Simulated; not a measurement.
The numbers below are computed, except where a source is named.
Species: the seaborgium ion Sg5+. Configuration: [Rn] 5f14 6d1 (the NIST ground configuration). Code: a radial shooting solver on a logarithmic mesh with Libxc functionals. Model: scalar-relativistic Kohn-Sham, PBEsol, spin-unpolarised, spherical densities, point nucleus.

Unscreened Slater integrals over Kohn-Sham orbitals (cm^-1).

integral,value
"F0(6d,6d)",109740
"F2(6d,6d)",59997
"F4(6d,6d)",40723
"F0(6d,5f)",134350
"F2(6d,5f)",43001
"F4(6d,5f)",22195
"G1(6d,5f)",17683
"G3(6d,5f)",15113
"G5(6d,5f)",11960
"F0(6d,6p)",123700
"F2(6d,6p)",62278
"G1(6d,6p)",70150
"G3(6d,6p)",44544
"F0(6d,6s)",130150
"G2(6d,6s)",33712
"F0(5f,5f)",232560
"F2(5f,5f)",117380
"F4(5f,5f)",77590
"F6(5f,5f)",57365
"F0(5f,6p)",171850
"F2(5f,6p)",71797
"G2(5f,6p)",39236
"G4(5f,6p)",30335
"F0(5f,6s)",201010
"G3(5f,6s)",57260
"F0(6p,6p)",148350
"F2(6p,6p)",81776
"F0(6p,6s)",162420
"G1(6p,6s)",97385
"F0(6s,6s)",184140

Derived for the open shells (J is the average intra-shell exchange parameter used in DFT+U). 6d: Racah B = F2/49 - 5 F4/441 = 762.7 cm^-1, C = 35 F4/441 = 3232 cm^-1, C/B = 4.24, F4/F2 = 0.679, J = (F2 + F4)/14 = 7194 cm^-1.

Run time: the run behind this needed 0.24 s of wall time on one thread (processor not recorded).
